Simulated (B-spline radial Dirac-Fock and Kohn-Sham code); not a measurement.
At⁶⁺: non-radiative channels of the N3 vacancy

System: At⁶⁺, [Xe] 4f14 5d10 6s1.

The computed values come from an atomic code on a B-spline grid: independent-particle radiative and Coulomb Auger rates from relativistic LDA hole-state orbitals, with Dirac-Fock energies. Kinetic energies are configuration averages from the vacuum level; the two-hole energies are estimated from single-hole states.

```tsv
transition	kinetic energy (eV)	width (meV)	share (%)
N3-N5O2	1.25	1080	13.9
N3-N4O3	5.20	474	6.1
N3-N5O3	32.82	1320	16.9
N3-N4O4	85.54	145	1.9
N3-N4O5	89.57	238	3.0
N3-N5O4	112.6	1040	13.3
N3-N5O5	117.3	1250	16.1
N3-N5P1	153.3	99.1	1.3
N3-N6N7	233.6	90.6	1.2
N3-N7O1	–	159	2.0
N3-N7O2	305.8	135	1.7
N3-N6O3	330.9	468	6.0
N3-N7O3	337.3	571	7.3
N3-N6O5	415.3	75.0	1.0
N3-N7O5	421.6	94.6	1.2
N3-O3O5	508.3	83.6	1.1
```

A dash stands for an energy that rests on an unreliable hole state.

Coster-Kronig rates are the weakest part of this model and often come out 1.5 to 2.5 times too large. Channels within a few eV of threshold rest on estimated energies and may be closed in reality. The listed channels hold 94 % of the non-radiative rate. Summed by principal shells, of 7.80 eV in all: NNO 92.2 %, NOO 4.1 %, NNN 1.9 %, NNP 1.7 %.
